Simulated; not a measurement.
Born–Oppenheimer molecular dynamics of C₂H₈SiZn (12 atoms, charge 0, multiplicity 1). It starts from a relaxed structure.

Method: UKS B3LYP/def2-SVP.

| Quantity | Value |
| --- | --- |
| ensemble | NVT, Langevin thermostat |
| time step | 0.25 fs |
| steps asked | 150 |
| set temperature | 300 K |
| friction | 0.05 /fs |
| seed | 783455 |

First frame:

```xyz
12
Properties=species:S:1:pos:R:3
C -1.861 2.077 -0.138
Zn -0.660 0.612 0.348
C 0.534 -0.859 0.867
Si 1.590 -1.562 -0.512
H -2.829 1.693 -0.503
H -2.064 2.730 0.726
H -1.426 2.700 -0.937
H 1.192 -0.498 1.678
H -0.086 -1.667 1.297
H 2.475 -0.506 -1.098
H 0.735 -2.088 -1.624
H 2.477 -2.687 -0.069
```

What does the run give?

All steps were run.

```
steps done                                               : 150
time covered                                             : 37.5 fs
mean temperature over the second half                    : 198 K
spread of the potential energy over the second half      : 2.7 meV per atom
mean potential energy of the second half above the start : 26.3 meV per atom
```

The mean temperature of the second half is 34 % below the set value. A run of 0.037 ps of so small a system gives no equilibrium averages.

What happens to the structure?

The same pairs are bonded in the first frame and the last. Pairs count as bonded within 1.25 times the sum of covalent radii (0.12 Å more for H–H). Another seed would give other details.

How do temperature and energy run in time?


```tsv
time (fs)	T (K)	potential energy less start (eV)
0	275	0.000
1.75	250	0.063
3.5	201	0.145
5.25	184	0.144
7	198	0.203
8.75	204	0.291
10.5	226	0.259
12.25	228	0.295
14	190	0.326
15.75	284	0.252
17.5	244	0.278
19.25	202	0.323
21	202	0.307
22.75	182	0.298
24.5	197	0.258
26.25	157	0.295
28	162	0.377
29.75	187	0.331
31.5	221	0.277
33.25	242	0.322
35	199	0.347
36.75	194	0.336
```

Time of the run: 13 min on 4 threads of Arm Neoverse N1 (shared host), peak memory 0.41 GiB.
